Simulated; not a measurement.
Reaction (ligand exchange at the Sn–N bond): `O=C[NH][SnH2][OH]` + `CNC` → `C[N](C)[SnH2][OH]` + `NC=O`

Calculated with an electronic-structure code (gas phase, PBE0-D4/def2-TZVP geometries, no zero-point term in ΔE). CCSD(T)/CBS adds triple-zeta CCSD(T) − MP2 to the extrapolated MP2 energy (def2 sets, frozen cores). This one scheme is used for every species. DFT in def2-TZVPP. Elements past krypton have def2 core potentials. For Sn outer-core shells are correlated without core-valence functions, which leaves a few kJ/mol of doubt a bond. One conformer a species, not always the lowest.

`O=C[NH][SnH2][OH]`:

```xyz
10

O    -1.293   -0.457   -1.102
C    -0.138   -0.713   -1.414
N     0.895   -0.252   -0.701
Sn    0.206    0.853    0.908
O    -0.949   -0.309    1.967
H     0.102   -1.332   -2.295
H     1.830   -0.521   -0.966
H     1.577    1.123    1.880
H    -0.573    2.243    0.320
H    -1.657   -0.636    1.403
```

`CNC`:

Cartesian coordinates in Å:
```
C 0.906 0.798 -0.050
N 0.408 -0.551 -0.185
C -0.965 -0.686 0.243
H 1.925 0.861 -0.437
H 0.939 1.070 1.010
H 0.292 1.557 -0.564
H 0.500 -0.856 -1.145
H -1.032 -0.494 1.318
H -1.312 -1.706 0.069
H -1.662 0.008 -0.259
```

`C[N](C)[SnH2][OH]`:

Z-matrix (Å, degrees):
```
C
N 1 1.441
H 1 1.094 2 110.9
H 1 1.103 2 113.5 3 -121.4
H 1 1.099 2 110.3 3 118.6
C 2 1.442 1 113.1 3 -179.3
Sn 2 2.015 1 120.4 3 32.1
H 6 1.099 2 110.2 1 59.7
H 6 1.103 2 113.3 1 -60.3
H 6 1.093 2 110.7 1 178.1
O 7 1.966 2 104.1 1 -150.4
H 7 1.708 2 106.0 1 -32.0
H 7 1.707 2 116.2 1 98.5
H 11 0.960 7 111.8 2 47.3
```

`NC=O`:

```xyz
6

N    -0.017    0.484    0.494
C     0.020   -0.464   -0.468
O     0.700   -1.459   -0.431
H     0.555    0.376    1.314
H    -0.605    1.292    0.406
H    -0.653   -0.229   -1.315
```

| level | ΔE (kJ/mol) |
| --- | --- |
| PBE-D4 | 32.8 |
| ωB97M-V | 38.4 |
| SCS-MP2/def2-TZVPP | 35.7 |
| SCS-MP2/def2-QZVPP | 34.8 |

Problem. What does CCSD(T)/CBS give? (An estimate is asked.)

Solution. Computed: +36.7 kJ/mol. The listed levels differ from it by -3.9, 1.7, -1.0, -1.9 kJ/mol.

Largest T1 diagnostic among the species: 0.016.

In def2-TZVPP, CCSD(T) changes the Hartree–Fock value by −3.9 kJ/mol (the triples alone add +0.2 kJ/mol) and MP2 changes it by −7.6 kJ/mol.

CCSD(T)/CBS has its own doubt, a few kJ/mol and more with outer-core shells, so smaller differences from it don't rank the levels.

Wall-clock times of runs on species here (6 to 14 atoms): PBE0-D4/def2-TZVPP single point (4 runs), 0.3 to 2.6 s each on 2 to 4 threads, plus one NVIDIA H100 GPU for one of the runs; B97M-V/def2-TZVPP single point (2 runs), 0.85 to 5.5 s each on 2 to 4 threads; PBE0-D4/def2-TZVP relaxation (4 runs), 1.9 to 31 s each on 2 to 4 threads, plus one NVIDIA H100 GPU for one of the runs; PBE0-D4/def2-TZVP vibrational analysis (2 runs), 7 to 67 s each on 2 to 4 threads. They ran on various AMD EPYC and Arm Neoverse processors (where recorded). Some hosts and some GPUs were shared, so the times are rough. The program was a development build.
